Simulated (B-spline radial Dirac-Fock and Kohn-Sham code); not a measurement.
Method: Dirac-Fock energy differences between relaxed states, corrected for Breit and QED terms. Computed with a B-spline atomic structure program. Free atoms and ions in their tabulated ground configurations, energies from the vacuum level.

Q: Order these levels by binding energy, lowest first.
A. Am⁵⁺ 4p3/2
B. Nd²⁺ 3d3/2
C. Ho²⁺ 3s
D. Mt⁷⁺ 4d5/2
E. Yb²⁺ 3p1/2
F. U⁶⁺ 4s

A: B (1018.8 eV), A (1243.8 eV), D (1490.3 eV), F (1536.3 eV), C (2151.7 eV), E (2192.7 eV).
